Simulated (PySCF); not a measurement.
PySCF job for C2H6F2Si, SMILES C[Si@H](F)CF, B3LYP/def2-TZVP. Geometry: ωB97X-D3(BJ)/def2-SVP. The structure was generated by enumeration; whether it is a known compound was not checked. The values are those of a single conformer.

```python
import numpy as np
from pyscf import gto, scf, dft, lo
from pyscf.data import radii
from pyscf.prop.polarizability import rks as pol

mol = gto.M(
    atom='''
    C     1.94910627   -0.55585193   -0.65468930
    Si    0.38394281    0.34862101   -0.20085915
    F     0.55467284    0.96022665    1.30422860
    C    -1.07942367   -0.84520560   -0.18624877
    F    -2.26835448   -0.15246751    0.00036429
    H     2.81953432    0.11623306   -0.59394580
    H     1.89458015   -0.94690235   -1.68392142
    H     2.12709239   -1.40334094    0.02665284
    H     0.09244120    1.48699663   -1.11045733
    H    -1.13478827   -1.40212061   -1.14097295
    H    -0.96901978   -1.59504703    0.61896530
    ''',
    basis='def2-TZVP',
    charge=0,
    spin=0,
    max_memory=1600,
    verbose=4,
)
mf = dft.RKS(mol, xc='b3lyp').density_fit(auxbasis='def2-universal-jkfit')
mf.grids.level = 3
mf.conv_tol = 1e-10
mf.max_cycle = 100
mf.kernel()
mf.analyze()

# [left out here: the lines that compute and print the populations, bond orders and multipoles]
```

Output:

```
PySCF version 2.14.0

[INPUT] verbose = 4
[INPUT] num. atoms = 11
[INPUT] num. electrons = 50
[INPUT] charge = 0
[INPUT] spin (= nelec alpha-beta = 2S) = 0
[INPUT] symmetry False subgroup None
[INPUT] Mole.unit = angstrom
[INPUT] Symbol           X                Y                Z      unit          X                Y                Z       unit  Magmom
[INPUT]  1 C      1.949106270000  -0.555851930000  -0.654689300000 AA    3.683277037973  -1.050407913511  -1.237183473683 Bohr   0.0
[INPUT]  2 Si     0.383942810000   0.348621010000  -0.200859150000 AA    0.725546758396   0.658798230169  -0.379568783113 Bohr   0.0
[INPUT]  3 F      0.554672840000   0.960226650000   1.304228600000 AA    1.048179756335   1.814565386009   2.464634857825 Bohr   0.0
[INPUT]  4 C     -1.079423670000  -0.845205600000  -0.186248770000 AA   -2.039815108673  -1.597207102949  -0.351959166337 Bohr   0.0
[INPUT]  5 F     -2.268354480000  -0.152467510000   0.000364290000 AA   -4.286568720630  -0.288121836794   0.000688408330 Bohr   0.0
[INPUT]  6 H      2.819534320000   0.116233060000  -0.593945800000 AA    5.328147663612   0.219648650020  -1.122394894836 Bohr   0.0
[INPUT]  7 H      1.894580150000  -0.946902350000  -1.683921420000 AA    3.580237604537  -1.789386108207  -3.182150299089 Bohr   0.0
[INPUT]  8 H      2.127092390000  -1.403340940000   0.026652840000 AA    4.019622058747  -2.651930035990   0.050366568042 Bohr   0.0
[INPUT]  9 H      0.092441200000   1.486996630000  -1.110457330000 AA    0.174688550626   2.810016378851  -2.098460226716 Bohr   0.0
[INPUT] 10 H     -1.134788270000  -1.402120610000  -1.140972950000 AA   -2.144439039669  -2.649623946508  -2.156126391037 Bohr   0.0
[INPUT] 11 H     -0.969019780000  -1.595047030000   0.618965300000 AA   -1.831181993486  -3.014202042501   1.169674897609 Bohr   0.0

nuclear repulsion = 241.625510960244
number of shells = 81
number of NR pGTOs = 295
number of NR cGTOs = 197
basis = def2-TZVP
ecp = {}


[settings echo left out]
init E= -569.333240823399
  HOMO = -0.331096645016855  LUMO = -0.0342688744717845  gap/eV = 8.07710
cycle= 1 E= -569.122253654033  delta_E= 0.211  |g|= 0.789  |ddm|= 2.38
  HOMO = -0.242145832568096  LUMO = 0.0191178952423439  gap/eV = 7.10935
cycle= 2 E= -568.959997745816  delta_E= 0.162  |g|= 1.32  |ddm|= 1.22
  HOMO = -0.299448328833851  LUMO = 0.0129654451701106  gap/eV = 8.50121
cycle= 3 E= -569.224376438171  delta_E= -0.264  |g|= 0.118  |ddm|= 0.797
  HOMO = -0.309183416135813  LUMO = 0.00865569678728166  gap/eV = 8.64884
cycle= 4 E= -569.226872656556  delta_E= -0.0025  |g|= 0.0432  |ddm|= 0.0919
  HOMO = -0.307478336103042  LUMO = 0.0102111971749407  gap/eV = 8.64477
cycle= 5 E= -569.227276742083  delta_E= -0.000404  |g|= 0.00668  |ddm|= 0.0284
  HOMO = -0.307233369932198  LUMO = 0.0102651871862115  gap/eV = 8.63958
cycle= 6 E= -569.227283911458  delta_E= -7.17e-06  |g|= 0.00299  |ddm|= 0.00493
  HOMO = -0.307387308812721  LUMO = 0.0102159534845779  gap/eV = 8.64242
cycle= 7 E= -569.227285548003  delta_E= -1.64e-06  |g|= 0.000508  |ddm|= 0.00179
  HOMO = -0.307403303296873  LUMO = 0.0102183082085227  gap/eV = 8.64292
cycle= 8 E= -569.227285577353  delta_E= -2.93e-08  |g|= 0.000255  |ddm|= 0.000426
  HOMO = -0.307383101964514  LUMO = 0.0102211019891369  gap/eV = 8.64245
cycle= 9 E= -569.227285589235  delta_E= -1.19e-08  |g|= 3.64e-05  |ddm|= 0.000189
  HOMO = -0.307386968042263  LUMO = 0.010220322623471  gap/eV = 8.64253
cycle= 10 E= -569.227285589477  delta_E= -2.42e-10  |g|= 7.64e-06  |ddm|= 3.03e-05
  HOMO = -0.307386242763113  LUMO = 0.0102206039570166  gap/eV = 8.64252
cycle= 11 E= -569.227285589484  delta_E= -7.05e-12  |g|= 6e-06  |ddm|= 9.69e-06
  HOMO = -0.307387050037295  LUMO = 0.0102203276741218  gap/eV = 8.64254
Extra cycle  E= -569.227285589478  delta_E= 6.25e-12  |g|= 9.1e-06  |ddm|= 9.06e-06
converged SCF energy = -569.227285589478
**** SCF Summaries ****
Total Energy =                        -569.227285589478242
Nuclear Repulsion Energy =             241.625510960243759
One-electron Energy =                -1267.633870047435494
Two-electron Energy =                  456.781073497713464
Two-electron Coulomb Energy =          511.844776882675148
DFT Exchange-Correlation Energy =      -55.063703384961713
HOMO-LUMO gap [eV] =                     8.642536957705319
**** MO energy ****
MO #1   energy= -66.1445392138826  occ= 2
MO #2   energy= -24.6715055178129  occ= 2
MO #3   energy= -24.6659199388086  occ= 2
MO #4   energy= -10.2438088066334  occ= 2
MO #5   energy= -10.1754462179376  occ= 2
MO #6   energy= -5.30298364557807  occ= 2
MO #7   energy= -3.66303786294663  occ= 2
MO #8   energy= -3.66008695739668  occ= 2
MO #9   energy= -3.65979864733255  occ= 2
MO #10  energy= -1.19843265132123  occ= 2
MO #11  energy= -1.17563278896263  occ= 2
MO #12  energy= -0.725575677699911 occ= 2
MO #13  energy= -0.69583342370488  occ= 2
MO #14  energy= -0.543472768802798 occ= 2
MO #15  energy= -0.50212059923846  occ= 2
MO #16  energy= -0.495261928825497 occ= 2
[...]
pop of  0 C 4dz^2         0.00024
pop of  0 C 4dxz          0.00025
pop of  0 C 4dx2-y2       0.00033
pop of  0 C 4f-3          0.00087
pop of  0 C 4f-2          0.00012
pop of  0 C 4f-1          0.00085
pop of  0 C 4f+0          0.00052
pop of  0 C 4f+1          0.00008
pop of  0 C 4f+2          0.00006
pop of  0 C 4f+3          0.00010
pop of  1 Si 1s           1.99999
pop of  1 Si 2s           1.99964
pop of  1 Si 3s           0.96279
pop of  1 Si 4s           0.00580
pop of  1 Si 5s           0.00040
pop of  1 Si 2px          1.99986
pop of  1 Si 2py          1.99986
pop of  1 Si 2pz          1.99984
pop of  1 Si 3px          0.65972
pop of  1 Si 3py          0.70664
pop of  1 Si 3pz          0.46239
pop of  1 Si 4px          0.01159
pop of  1 Si 4py          0.01008
pop of  1 Si 4pz          0.01182
pop of  1 Si 5px          0.00143
pop of  1 Si 5py          0.00118
pop of  1 Si 5pz          0.00168
pop of  1 Si 6px          0.00014
pop of  1 Si 6py          0.00012
pop of  1 Si 6pz          0.00014
pop of  1 Si 3dxy         0.00987
pop of  1 Si 3dyz         0.01200
pop of  1 Si 3dz^2        0.00912
pop of  1 Si 3dxz         0.00782
pop of  1 Si 3dx2-y2      0.00331
pop of  1 Si 4dxy         0.00233
pop of  1 Si 4dyz         0.00389
pop of  1 Si 4dz^2        0.00301
pop of  1 Si 4dxz         0.00199
pop of  1 Si 4dx2-y2      0.00231
pop of  1 Si 4f-3         0.00072
pop of  1 Si 4f-2         0.00080
pop of  1 Si 4f-1         0.00083
pop of  1 Si 4f+0         0.00073
pop of  1 Si 4f+1         0.00044
pop of  1 Si 4f+2         0.00040
pop of  1 Si 4f+3         0.00025
pop of  2 F 1s            1.99996
pop of  2 F 2s            1.84696
pop of  2 F 3s            0.00150
pop of  2 F 4s            0.00051
pop of  2 F 5s            0.00004
pop of  2 F 2px           1.92844
pop of  2 F 2py           1.91299
pop of  2 F 2pz           1.80461
pop of  2 F 3px           0.00257
pop of  2 F 3py           0.00257
pop of  2 F 3pz           0.00094
pop of  2 F 4px           0.00016
pop of  2 F 4py           0.00024
pop of  2 F 4pz           0.00085
pop of  2 F 3dxy          0.00028
pop of  2 F 3dyz          0.00238
pop of  2 F 3dz^2         0.00323
pop of  2 F 3dxz          0.00150
pop of  2 F 3dx2-y2       0.00033
pop of  2 F 4dxy          0.00004
pop of  2 F 4dyz          0.00039
pop of  2 F 4dz^2         0.00056
pop of  2 F 4dxz          0.00023
pop of  2 F 4dx2-y2       0.00006
pop of  2 F 4f-3          0.00000
pop of  2 F 4f-2          0.00002
pop of  2 F 4f-1          0.00010
pop of  2 F 4f+0          0.00009
pop of  2 F 4f+1          0.00004
pop of  2 F 4f+2          0.00002
pop of  2 F 4f+3          0.00000
pop of  3 C 1s            1.99989
pop of  3 C 2s            1.06179
pop of  3 C 3s            0.00376
pop of  3 C 4s            0.00242
pop of  3 C 5s            0.00025
pop of  3 C 2px           0.86116
pop of  3 C 2py           1.07359
pop of  3 C 2pz           1.12836
pop of  3 C 3px           0.00634
pop of  3 C 3py           0.00365
pop of  3 C 3pz           0.00428
pop of  3 C 4px           0.00098
pop of  3 C 4py           0.00056
pop of  3 C 4pz           0.00033
pop of  3 C 3dxy          0.00432
pop of  3 C 3dyz          0.00196
pop of  3 C 3dz^2         0.00193
pop of  3 C 3dxz          0.00310
pop of  3 C 3dx2-y2       0.00280
pop of  3 C 4dxy          0.00036
pop of  3 C 4dyz          0.00033
pop of  3 C 4dz^2         0.00015
pop of  3 C 4dxz          0.00041
pop of  3 C 4dx2-y2       0.00043
pop of  3 C 4f-3          0.00069
pop of  3 C 4f-2          0.00017
pop of  3 C 4f-1          0.00124
pop of  3 C 4f+0          0.00016
pop of  3 C 4f+1          0.00010
pop of  3 C 4f+2          0.00006
pop of  3 C 4f+3          0.00025
pop of  4 F 1s            1.99996
pop of  4 F 2s            1.84781
pop of  4 F 3s            0.00409
pop of  4 F 4s            0.00048
pop of  4 F 5s            0.00002
pop of  4 F 2px           1.63929
pop of  4 F 2py           1.85667
pop of  4 F 2pz           1.95797
pop of  4 F 3px           0.00154
pop of  4 F 3py           0.00363
pop of  4 F 3pz           0.00350
pop of  4 F 4px           0.00014
pop of  4 F 4py           0.00014
pop of  4 F 4pz           0.00008
pop of  4 F 3dxy          0.00214
pop of  4 F 3dyz          0.00028
pop of  4 F 3dz^2         0.00089
pop of  4 F 3dxz          0.00089
pop of  4 F 3dx2-y2       0.00140
pop of  4 F 4dxy          0.00019
pop of  4 F 4dyz          0.00002
pop of  4 F 4dz^2         0.00009
pop of  4 F 4dxz          0.00008
pop of  4 F 4dx2-y2       0.00013
pop of  4 F 4f-3          0.00010
pop of  4 F 4f-2          0.00003
pop of  4 F 4f-1          0.00002
pop of  4 F 4f+0          0.00002
pop of  4 F 4f+1          0.00005
pop of  4 F 4f+2          0.00001
pop of  4 F 4f+3          0.00005
pop of  5 H 1s            0.85707
pop of  5 H 2s            0.00401
pop of  5 H 3s            0.00242
pop of  5 H 2px           0.00046
pop of  5 H 2py           0.00021
pop of  5 H 2pz           0.00002
pop of  6 H 1s            0.86278
pop of  6 H 2s            0.00347
pop of  6 H 3s            0.00231
pop of  6 H 2px           0.00009
pop of  6 H 2py           0.00012
pop of  6 H 2pz           0.00056
pop of  7 H 1s            0.86389
pop of  7 H 2s            0.00395
pop of  7 H 3s            0.00239
pop of  7 H 2px           0.00010
pop of  7 H 2py           0.00037
pop of  7 H 2pz           0.00023
pop of  8 H 1s            1.11518
pop of  8 H 2s            0.00378
pop of  8 H 3s            0.00083
pop of  8 H 2px           0.00026
pop of  8 H 2py           0.00295
pop of  8 H 2pz           0.00154
pop of  9 H 1s            0.87500
pop of  9 H 2s            0.00435
pop of  9 H 3s            0.00265
pop of  9 H 2px           0.00023
pop of  9 H 2py           0.00032
pop of  9 H 2pz           0.00070
pop of  10 H 1s           0.87267
pop of  10 H 2s           0.00482
pop of  10 H 3s           0.00275
pop of  10 H 2px          0.00016
pop of  10 H 2py          0.00043
pop of  10 H 2pz          0.00060
 [note: PySCF takes these on meta-Lowdin orbitals]
 ** Mulliken atomic charges  **
charge of    0C =     -0.61224
charge of    1Si =      1.10507
charge of    2F =     -0.51163
charge of    3C =     -0.16583
charge of    4F =     -0.32169
charge of    5H =      0.13581
charge of    6H =      0.13068
charge of    7H =      0.12907
charge of    8H =     -0.12455
charge of    9H =      0.11676
charge of   10H =      0.11857
Dipole moment(X, Y, Z, Debye):  1.78411, -1.85144, -1.66645
Mulliken charges [-0.4784  0.6005 -0.3459 -0.0507 -0.2485  0.137   0.1266  0.1302 -0.0678
  0.0946  0.1024] spin [0. 0. 0. 0. 0. 0. 0. 0. 0. 0. 0.]
lowdin charges [-0.4432  0.2211 -0.0201 -0.4346  0.0682  0.135   0.1326  0.1324 -0.0371
  0.1224  0.1233] spin [0. 0. 0. 0. 0. 0. 0. 0. 0. 0. 0.]
meta_lowdin charges [-0.6122  1.1051 -0.5116 -0.1658 -0.3217  0.1358  0.1307  0.1291 -0.1246
  0.1168  0.1186] spin [0. 0. 0. 0. 0. 0. 0. 0. 0. 0. 0.]
IAO charges [-0.753   1.2776 -0.5434 -0.2635 -0.3309  0.1646  0.1586  0.1575 -0.1583
  0.1441  0.1467] spin [0. 0. 0. 0. 0. 0. 0. 0. 0. 0. 0.]
bond order C1-Si2: Mayer 0.976, Wiberg (Lowdin) 1.215
bond order Si2-F3: Mayer 1.045, Wiberg (Lowdin) 1.654
bond order Si2-C4: Mayer 0.967, Wiberg (Lowdin) 1.112
bond order Si2-F5: Mayer 0.028, Wiberg (Lowdin) 0.119
bond order C4-F5: Mayer 0.948, Wiberg (Lowdin) 1.650
bond order C1-H6: Mayer 0.951, Wiberg (Lowdin) 0.898
bond order C1-H7: Mayer 0.942, Wiberg (Lowdin) 0.899
bond order C1-H8: Mayer 0.948, Wiberg (Lowdin) 0.899
bond order Si2-H9: Mayer 0.950, Wiberg (Lowdin) 0.901
bond order C4-H10: Mayer 0.932, Wiberg (Lowdin) 0.893
bond order C4-H11: Mayer 0.939, Wiberg (Lowdin) 0.894
dipole / D [ 1.7841 -1.8514 -1.6665] traceless quadrupole (Buckingham) / D A [[-3.2309  0.6047 -1.2394]
 [ 0.6047  2.8833 -1.6758]
 [-1.2394 -1.6758  0.3476]]
ESP charges [-0.8277  0.8209 -0.3254 -0.1585 -0.2116  0.2263  0.1936  0.2069 -0.1429
  0.1004  0.118 ]
Isotropic polarizability 49.4506694636
Polarizability anisotropy 8.29121719687
 [note: both in bohr^3. PySCF takes this anisotropy from the diagonal elements alone, so it depends on the axes; the rotationally invariant anisotropy also includes the off-diagonal elements (xy -0.464, xz -1.561, yz -0.283) and is larger]
```

The run converged.

Cost: about 80 core-seconds (a rough figure).
